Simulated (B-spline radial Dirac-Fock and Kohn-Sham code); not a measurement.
# Diagram lines of Rn³²⁺

System: the Rn³²⁺ ion, [Kr] 4d10 4f8.

These are calculated numbers from a B-spline atomic structure program; the model is ΔSCF Dirac-Fock with Breit, self-energy and vacuum polarisation, finite nucleus, configuration average. A line energy is the difference of two single-hole energies; the list is a selection of electric-dipole transitions between resolved j subshells. No correlation.

| line | energy (keV) | wavelength (Å) |
| --- | --- | --- |
| Kβ2' (K-N3) | 97.717 | 0.12688 |
| Kβ2'' (K-N2) | 97.545 | 0.12710 |
| Kβ1 (K-M3) | 94.885 | 0.13067 |
| Kβ3 (K-M2) | 94.260 | 0.13153 |
| Kα1 (K-L3) | 83.789 | 0.14797 |
| Kα2 (K-L2) | 81.069 | 0.15294 |
| Lγ3 (L1-N3) | 17.372 | 0.71371 |
| Lγ2 (L1-N2) | 17.200 | 0.72085 |
| Lγ1 (L2-N4) | 16.882 | 0.73440 |
| Lγ5 (L2-N1) | 16.332 | 0.75916 |
| Lβ3 (L1-M3) | 14.540 | 0.85271 |
| Lβ1 (L2-M4) | 14.334 | 0.86499 |
| Lβ2 (L3-N5) | 14.196 | 0.87338 |
| Lβ15 (L3-N4) | 14.162 | 0.87544 |
| Lβ4 (L1-M2) | 13.915 | 0.89104 |
| Lβ6 (L3-N1) | 13.612 | 0.91085 |
| Lη (L2-M1) | 12.868 | 0.96354 |
| Lα1 (L3-M5) | 11.743 | 1.0558 |
| Lα2 (L3-M4) | 11.614 | 1.0676 |
| Lℓ (L3-M1) | 10.148 | 1.2218 |
| M1-N3 | 3.7808 | 3.2793 |
| M2-N4 | 3.6913 | 3.3589 |
| M1-N2 | 3.6087 | 3.4357 |
| M2-N1 | 3.1407 | 3.9476 |
| Mγ (M3-N5) | 3.0993 | 4.0004 |
| M3-N4 | 3.0658 | 4.0440 |
| M3-N1 | 2.5153 | 4.9292 |
| M4-N3 | 2.3147 | 5.3563 |
| Mζ1 (M5-N3) | 2.1858 | 5.6723 |
| Mζ2 (M4-N2) | 2.1426 | 5.7866 |
